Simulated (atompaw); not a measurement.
Building the PAW (atompaw) potential for nobelium (PBE, scalar-relativistic).

* Element: No
* Generator: atompaw 4.2.0.5
* Type: PAW
* Functional: PBE
* Relativity: scalar-relativistic
* Frozen core: [Xe] 4f14 5d10
* Valence charge: 24
* Reference configuration: 5f13 6s2 6p6 6d1 7s2 7p0
* Partial waves: 6s (bound); 7s (bound); 6p (bound); 7p (bound, empty); 6d (bound); 6d channel at 4.65 Ry; 5f (bound); 5f channel at -0.2 Ry
* Local potential: bessel scheme, radius 2.60 bohr
* Core correction: smooth core density matched at 1.70 bohr
* Augmentation charge: sinc compensation charge, radius 2.90 bohr; PAW radius 3.00 bohr; waves and projectors: bloechl

All-electron outer shells of the reference configuration (PBE, scalar-relativistic, ld1.x):

| shell | level (eV) | outermost node (bohr) | outermost maximum (bohr) |
| --- | --- | --- | --- |
| 5p | -308.76 | 0.35 | 0.59 |
| 5d | -152.72 | 0.36 | 0.65 |
| 6s | -68.71 | 0.64 | 1.09 |
| 6p | -29.25 | 0.73 | 1.33 |
| 5f | -11.06 | 0.36 | 0.78 |
| 7s | -5.08 | 1.43 | 2.97 |
| 6d | -1.40 | 0.87 | 2.14 |
| 7p | -1.11 | 1.89 | 4.60 |

Results:

- Cutoffs needed: 35 Ry and 40 Ry (the cutoffs (Ry, on a coarse ladder) from which the occupation-weighted sum of valence levels, in a spherical-Bessel basis at the reference potential, stays within 10 and 1 mRy of its value at 400 Ry)
- Ghost test: no extra level below or beside the all-electron valence levels (s, p, d, f tested) (spherical-Bessel basis up to 400 Ry, 20 bohr box)
- Lowest eigenvalue of the overlap operator: 0.52 (s channel)
- Overlap eigenvalues printed by atompaw (projector basis): 0.254, 0.505, 1.11, 2.48, 3.44, 4.27, 9.95, 63.6
- Share of each valence orbital outside the PAW sphere: 6s 0 %, 7s 62 %, 6p 1 %, 7p 94 %, 6d 48 %, 5f 0 %

Generation and tests took about 14 s on one core of a shared server CPU.
